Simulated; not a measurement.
Stepwise reaction of `C[N](C)[Ge][N](C)C` with hydrogen chloride, as a gas-phase model of exchange steps in deposition or etching. ΔE in kJ/mol.

Gas-phase electronic energies from the program, PBE0-D4/def2-TZVP geometries. CCSD(T)/CBS is the MP2 limit (def2-TZVPP, def2-QZVPP) plus CCSD(T) − MP2 in def2-TZVPP, frozen cores. This one scheme is used for every species. DFT in def2-TZVPP. B3LYP here is the variant with VWN-RPA as its local correlation; programs differ in this. For Ge outer-core shells are correlated without core-valence functions, which leaves a few kJ/mol of doubt a bond. Scalar relativity is left out up to krypton. One conformer a species, not always the lowest.

| step | reaction | PBE-D4 | B3LYP-D4 | ωB97M-V | CCSD(T)/CBS |
| --- | --- | --- | --- | --- | --- |
| 2 | `C[N](C)[Ge][Cl]` + HCl → `[Cl][Ge][Cl]` + `CNC` | -36.5 | -38.4 | -39.5 | -27.8 |

Task: Give the row of step 1, `C[N](C)[Ge][N](C)C` + HCl → `C[N](C)[Ge][Cl]` + `CNC`. (Best estimate.)

Result: The calculation gave: 
```
step                                                reaction  PBE-D4  B3LYP-D4  ωB97M-V  CCSD(T)/CBS
   1  `C[N](C)[Ge][N](C)C` + HCl → `C[N](C)[Ge][Cl]` + `CNC`   -91.4     -92.7    -92.5        -85.5
```

Task: By hand: ΔE of the 2 steps together at CCSD(T)/CBS.

Result: (-85.5) + (-27.8) = -113.3 kJ/mol, or -56.6 kJ/mol a step.

In ΔE each step is higher than the one before. All are downhill at CCSD(T)/CBS. PBE-D4 differs from CCSD(T)/CBS by -8.7 to -5.9 kJ/mol a step. Isolated molecules leave out the surface, adducts and barriers. Largest T1 diagnostic: 0.014.

Wall-clock times of runs on species here (2 to 19 atoms): PBE0-D4/def2-TZVPP single point (5 runs), 0.2 to 12 s each on 2 to 4 threads, plus one NVIDIA H100 GPU for one of the runs; PBE0-D4/def2-TZVP vibrational analysis (4 runs), 1.5 s to 8.3 min each on 2 to 4 threads. They ran on various AMD EPYC, Arm Neoverse and Intel Xeon processors (where recorded). Some hosts and some GPUs were shared, and the program was a development build.
